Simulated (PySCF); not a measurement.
Method: TPSSh-D3(BJ)/def2-TZVP // BP86-D3(BJ)/def2-SVP (PySCF). All species are isolated molecules in the gas phase. One relaxed conformer stands for a flexible species; it need not be the lowest. 

Reference species: [Nb(=O)(OCH3)3] (neutral, multiplicity 1).

```yaml
charge on the central atom (Mulliken): 1.78 e
coordination_number: 4
LUMO: -0.97 eV
mean_distance_from_the_central_atom_to_its_bonded_neighbours: 1.862 Å
```

After one change: the charge on the central atom (Mulliken) falls by 0.28 e; the coordination number is nearly the same; the LUMO goes up by 0.96 eV; the mean distance from the central atom to its bonded neighbours rises by 0.085 Å.

Problem. What was changed between the two runs? The new species is one of these.
A) [Ti(OCH3)4]
B) [V(=O)(OCH3)3]
C) [Hf(OCH3)4]
D) [Mo(=O)(OCH3)4]

Solution. C, [Hf(OCH3)4]
